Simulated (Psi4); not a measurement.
Hg (SMILES [Hg]), singlet (core potentials on Hg).

Psi4 was given this input:
```
memory 2 GB

molecule {
0 1
Hg    0.00000000    0.00000000    0.00000000
}

set {
  basis def2-svp
}

energy('m06')
print_variables()
```

**Question.** Estimate the total energy that M06/def2-SVP run with Psi4 returns for this input.

**Answer.** -153.547839 Ha

**Question.** Estimate the number of basis functions that M06/def2-SVP returns for this input.

**Answer.** 32
